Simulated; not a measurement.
One change: `S[SiH2][GaH][I]` becomes `[CH3][GaH][SiH2]S`.

PBE0-D4/def2-TZVP geometries, multiplicity 1. Each molecule was computed in one conformer, which needn't be the lowest. `[CH3][GaH][SiH2]S` holds a close contact that its SMILES doesn't draw: S···Ga 2.84 Å.

Elements past krypton have def2 core potentials. Scalar relativity is left out up to krypton. Spin–orbit coupling is left out; it splits and shifts lone-pair levels of the heavy atoms by tenths of an eV.

```
                                      property  `S[SiH2][GaH][I]`
             HOMO energy (PBE/def2-TZVPP) / eV              -6.15
          HOMO–LUMO gap (PBE0/def2-TZVPP) / eV               4.89
         LUMO energy (ωB97M-V/def2-TZVPP) / eV              -0.66
         HOMO energy (ωB97M-V/def2-TZVPP) / eV              -9.29
size of the dipole moment (PBE/def2-TZVPP) / D               1.47
           HOMO energy (B3LYP/def2-TZVPP) / eV              -7.04
```

Give the same properties after the change, and the shifts. (Estimate.)

Computed: 
```tsv
property	`[CH3][GaH][SiH2]S`	shift
HOMO energy (PBE/def2-TZVPP) / eV	-5.72	0.43
HOMO–LUMO gap (PBE0/def2-TZVPP) / eV	5.84	0.95
LUMO energy (ωB97M-V/def2-TZVPP) / eV	0.78	1.44
HOMO energy (ωB97M-V/def2-TZVPP) / eV	-8.72	0.57
size of the dipole moment (PBE/def2-TZVPP) / D	0.60	-0.87
HOMO energy (B3LYP/def2-TZVPP) / eV	-6.54	0.50
```

With PBE0 the HOMO rises by 0.53 eV and the LUMO rises by 1.47 eV, so the gap widens by about 0.94 eV. PBE moves the HOMO by 0.43 eV and ωB97M-V by 0.57 eV. Dipoles are sizes alone; their direction can turn.

Positive LUMOs are unbound, so they and the gaps depend on the basis.

B3LYP here is the variant with VWN-RPA as its local correlation; programs differ in this.

Wall-clock times of runs on species here (8 to 11 atoms): PBE0-D4/def2-TZVPP single point (2 runs), 2.6 to 3.3 s each; B97M-V/def2-TZVPP single point, 5.5 s; wB97M-V/def2-TZVPP single point (2 runs), 10 to 12 s each; PBE0-D4/def2-TZVP relaxation (2 runs), 48 to 49 s each; PBE0-D4/def2-TZVP vibrational analysis, 1.8 min. They ran on 4 threads of Arm Neoverse V2 or Intel Xeon 6975P-C. The hosts were shared with other jobs. The program was a development build.
